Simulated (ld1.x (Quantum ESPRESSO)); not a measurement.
Building the TM potential for bismuth (Bi) (PBEsol, scalar-relativistic).

ld1.x (Quantum ESPRESSO) 7.5 input, shortened:

```
&input
   title='Bi', zed=83., rel=1, dft='PBESOL', iswitch=3,
   config='[Xe] 4f14 5d10 6s2 6p3'
 /
 &inputp
   pseudotype=2, tm=.true., lloc=-1, rcloc=1.90,
   nlcc=.true.
 /
3
6S  1  0   2.00   0.00  1.90  1.90  0.0
6P  2  1   3.00   0.00  2.00  2.00  0.0
5D  3  2  10.00   0.00  1.65  1.65  0.0
 &test
   configts(1)='5d10 6s2 6p3'
 /
```

Results:

- Cutoffs needed: 60 Ry and 90 Ry (the cutoffs (Ry, on a coarse ladder) from which the occupation-weighted sum of valence levels, in a spherical-Bessel basis at the reference potential, stays within 10 and 1 mRy of its value at 400 Ry)
- Ghost test: ghost state, extra bound levels that the all-electron valence spectrum of the same l lacks: s at -34.9 eV; a true bound ghost makes a file unfit for plane-wave use (spherical-Bessel basis up to 400 Ry, 20 bohr box)
- Configuration tests: 1 of 7 tests not solved or not reliable; not counted: 5d9 6s2 6p3 (solver errors, printed error -1783 eV)

Generation and tests took about 1.5 s on one core of a shared server CPU.
